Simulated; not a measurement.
Consider the substitution at a C–C bond: `FCC(F)CC(F)F` + `BCO` → `BCOC(F)F` + `CC(F)CF`.

Gas-phase electronic energies from the program, PBE0-D4/def2-TZVP geometries. CBS: MP2 limit from def2 TZ/QZ plus the TZ coupled-cluster correction, frozen cores. Functionals use def2-TZVPP. HSE06 is defined as in plane-wave codes. One conformer a species, not always the lowest. Close contacts that the SMILES don't draw, and that count in the energies: O···B 1.68 Å in `BCO`.

```
             level  ΔE (kJ/mol)  difference from CCSD(T)/CBS
         revPBE-D4         -2.6                          0.5
          HSE06-D4         -6.1                         -3.0
              BLYP        -13.7                        -10.6
            r2SCAN         -8.5                         -5.4
           r2SCANh         -9.5                         -6.4
             HSE06         -6.7                         -3.6
             BHLYP        -23.3                        -20.2
SCS-MP2/def2-TZVPP         -4.1                         -1.0
      HF/CBS(def2)        -46.1                        -43.0
     MP2/CBS(def2)          1.6                          4.7
       CCSD(T)/CBS         -3.1                            0
```

Largest T1 diagnostic among the species: 0.012.

From BLYP to BHLYP (50 % exact exchange), in def2-TZVPP and without D4, ΔE moves by −9.6 kJ/mol. In def2-TZVPP, CCSD(T) changes the Hartree–Fock value by +41.8 kJ/mol (the triples alone add +5.1 kJ/mol) and MP2 changes it by +46.5 kJ/mol.

CCSD(T)/CBS has its own doubt, a few kJ/mol and more with outer-core shells, so smaller differences from it don't rank the levels.

Wall-clock times of runs on species here (8 to 14 atoms): revPBE-D4/def2-TZVPP single point (4 runs), 1.2 to 11 s each on 2 to 4 threads, plus one NVIDIA H100 GPU for one of the runs; PBE0-D4/def2-TZVP vibrational analysis (4 runs), 49 s to 3.9 min each on 2 to 4 threads, plus one NVIDIA H100 GPU for one of the runs. They ran on AMD EPYC 7R13 or Arm Neoverse V2 (where recorded). Some hosts and some GPUs were shared, so the times are rough. The program was a development build.
